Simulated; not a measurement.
Trial structure: NbH4, start shape: seesaw.

```xyz
5

Nb    -0.1999    -0.3463     0.0000
H     -0.1999    -0.3463     1.9991
H     -0.1999    -0.3463    -1.9991
H      1.7992    -0.3463     0.0000
H     -1.1995     1.3850     0.0000
```
Charge 0, spin multiplicity 2.

Task: Where does a relaxation with CCSD(T)/def2-TZVP with def2 ECPs, unrestricted, no frozen orbitals take it?

Result: After 9 energy evaluations the energy has fallen by 50.6 kcal/mol and the intended bonds are there, in a shape that is tetrahedral. The end point (D2d): minimum.

Final geometry:
Distances (Å): Nb1–H2 1.762, Nb1–H3 1.762, Nb1–H4 1.762, Nb1–H5 1.762; angles (°): H2–Nb1–H3 113.8, H2–Nb1–H4 107.3, H2–Nb1–H5 107.3, H3–Nb1–H4 107.3, H3–Nb1–H5 107.3, H4–Nb1–H5 113.9.

At the end point <S²> of the reference = 0.77. Frozen orbitals beyond the core potentials: 0. Spin–orbit coupling is left out, which matters for heavy atoms. The multiplicity was held at 2; other spin states were not compared, and one may lie lower. Bonds are judged by distance (1.2 times the sum of covalent radii, 1.32 for bridging hydrogen, 1.5 where pieces are held stiffly; atoms across a flat four-ring of two O, N, S or halogen bridges, and doubly bridged s-block atoms, are not joined).
